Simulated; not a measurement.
C7H14 can be A, `CC1CCCCC1`, or B, `C=C(C)CC(C)C`.

Program: an electronic-structure code. Geometries: PBE0-D4/def2-TZVP. ΔE: electronic, gas phase. CCSD(T)/CBS is the MP2 limit (def2-TZVPP, def2-QZVPP) plus CCSD(T) − MP2 in def2-TZVPP, frozen cores. Functionals use def2-TZVPP. B3LYP here is the variant with VWN-RPA as its local correlation; programs differ in this. Each species was taken in one conformer, which may not be the lowest.

(1) Which isomer does CCSD(T)/CBS put lower? Give the gap. (An estimate is asked.)

(2) Give E(B) − E(A) in kcal/mol with ωB97M-V, CCSD/def2-TZVPP, CCSD(T)/def2-TZVPP, B3LYP, HF/def2-TZVPP, r2SCAN-D4, PBE-D4. (Best estimate.)

Largest T1 diagnostic: 0.009.

Answers

(1) Computed: A, by 19.5 kcal/mol.

(2) The calculation gave: ωB97M-V 20.2, CCSD/def2-TZVPP 20.2, CCSD(T)/def2-TZVPP 19.6, B3LYP 15.7, HF/def2-TZVPP 17.5, r2SCAN-D4 19.7, PBE-D4 19.4. None reverses the order clearly.

In def2-TZVPP, CCSD(T) changes the Hartree–Fock value by +2.1 kcal/mol (the triples alone add −0.6 kcal/mol) and MP2 changes it by +3.8 kcal/mol. From PBE to PBE0 (25 % exact exchange), in def2-TZVPP and without D4, E(B) − E(A) moves by +3.3 kcal/mol.

Wall-clock times of runs on species here (21 atoms): PBE0-D4/def2-TZVPP single point (2 runs), 6 s each; PBE0-D4/def2-TZVP relaxation (2 runs), 22 to 35 s each. They ran on one NVIDIA H100 GPU, with 2 threads of AMD EPYC 7R13. The hosts and some GPUs were shared, so the times are rough. The program was a development build.
